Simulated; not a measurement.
## Four-centre ligand exchange

Start structure (C2H9AlO, singlet), relaxed at PBE0-D4/def2-TZVP:

Al1  (-0.049, 0.625, 1.067)
H2  (0.937, -0.035, 2.125)
C3  (0.526, 1.756, -0.404)
O4  (-1.727, 0.474, 1.325)
H5  (0.826, -1.618, -0.017)
C6  (0.093, -1.753, -0.817)
H7  (-0.224, 1.795, -1.198)
H8  (0.687, 2.783, -0.060)
H9  (1.470, 1.414, -0.838)
H10  (-2.087, -0.009, 2.067)
H11  (-0.879, -1.337, -0.541)
H12  (-0.026, -2.823, -0.984)
H13  (0.453, -1.273, -1.726)
(Å)

The step: CH₅AlO ([CH3][AlH][OH]) + CH₄ → C₂H₇AlO ([CH3][Al]([CH3])[OH]) + H₂; bonds formed: Al1–C6, H2–H5; bonds broken: Al1–H2, H5–C6. Basis: def2-TZVPP and def2-QZVPP; cores frozen in the correlated methods. Extrapolation: Hartree–Fock as exp(−7.88 √X), correlation as X^−2.97. Energies below are by CCSD(T) at an estimated basis limit (MP2 extrapolated from triple and quadruple zeta, plus CCSD(T) − MP2 in triple zeta).

(1) What are the electronic barrier and the energy of the step, from the start structure to the end structure? (An estimate is asked for; the value comes from the calculation.)

No T1 diagnostic of these runs exceeds 0.011.

Answers

(1) Computed: Barrier 39.12 kcal/mol; step energy 6.52 kcal/mol (uphill); reverse barrier, their difference, 32.60 kcal/mol. Barrier and step energy count from the start structure, the reverse barrier from the end structure.

The saddle point: One imaginary mode of 1322i cm⁻¹.
```json
{"pair": "Al1–C6", "start (Å)": "3.04", "saddle (Å)": "2.13", "end (Å)": "1.95"}
{"pair": "H2–H5", "start (Å)": "2.67", "saddle (Å)": "1.06", "end (Å)": "0.75"}
{"pair": "Al1–H2", "start (Å)": "1.59", "saddle (Å)": "1.76", "end (Å)": "2.53"}
{"pair": "H5–C6", "start (Å)": "1.09", "saddle (Å)": "1.49", "end (Å)": "3.16"}
```

Zero-point energy (harmonic, PBE0-D4): ZPE is 64.00 kcal/mol at the start and 62.16 kcal/mol at the saddle, so the barrier goes from 39.12 to 37.28 kcal/mol.

Labels in which every atom is bracketed show which atoms are joined, not bond orders.

For scale, one of the runs: CCSD(T)/def2-TZVPP, 261 basis functions, launched by `dft run in.yaml --threads 4 --pin off --events-out ev --progress --plain --max-ram 9574MiB`. Time: 2.3 min of wall clock on 4 CPU threads of an Arm Neoverse V1; the host was shared. Peak host memory: 6.2 GiB.
